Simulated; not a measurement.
Results of a calculation; reference values are marked as such.
Species: Am2+. Configuration: [Rn] 5f7.

Level of theory: scalar-relativistic Kohn-Sham, LDA (Slater exchange, Perdew-Wang correlation), spin-polarised, spherical densities, point nucleus; open shells are filled with parallel spins first (spin-orbit coupling, left out, can overturn this in heavy ions) (a radial shooting solver on a logarithmic mesh with Libxc functionals).

Energy parts (eV):
| part | energy |
|---|---|
| total | -826546.43 |
| kinetic | 987519.97 |
| electron-nucleus | -2105970.42 |
| Hartree | 305119.82 |
| exchange-correlation | -13215.80 |

Orbitals (lengths in bohr, moments of r in powers of bohr; r(max) is where P^2 peaks):
orbital  occ.  eigenvalue (eV)    r(max)
1s down     1        -125582.0  0.007647
1s up       1        -125582.0  0.007647
2s up       1        -23782.86   0.04591
2s down     1        -23782.83   0.04591
2p up       3        -19516.75   0.03963
2p down     3        -19516.72   0.03963
3s up       1        -6075.282    0.1303
3s down     1        -6074.577    0.1302
3p up       3        -4901.379    0.1339
3p down     3        -4900.647    0.1339
3d up       5        -3937.022    0.1096
3d down     5        -3936.430    0.1096
4s up       1        -1584.984    0.2895
4s down     1        -1584.458    0.2895
4p up       3        -1202.290    0.3112
4p down     3        -1201.803    0.3112
4d up       5        -836.1890    0.3139
4d down     5        -835.6547    0.3140
4f up       7        -454.2446    0.2705
4f down     7        -453.4959    0.2706
5s up       1        -367.3677    0.5962
5s down     1        -365.0037    0.5954
5p up       3        -247.0802    0.6649
5p down     3        -244.0918    0.6636
5d up       5        -125.8502    0.7482
5d down     5        -122.2922    0.7457
6s up       1         -66.0464     1.262
6s down     1         -62.5451     1.266
6p up       3         -37.6740     1.522
6p down     3         -35.0124     1.538
5f up       7         -17.4761    0.9599
7s up       0         -15.1706     3.032
7s down     0         -14.4221     3.107
5f down     0         -14.0072    0.9594
6d up       0         -13.8146     2.211
6d down     0         -12.5822     2.305
7p up       0          -9.7888     3.926
7p down     0          -9.3465     4.057
6f up       0          -3.9322     6.123
6f down     0          -3.8246     6.473

The highest occupied level is 5f up at -17.476 eV. Summed over all electrons, <r^2> = 55.93 bohr^2, which gives a Langevin (diamagnetic) susceptibility term of -44.3 x 10^-6 cm^3/mol. Spin moment in Bohr magnetons: 7.

The run behind this needed 0.61 s on one thread (processor not recorded).
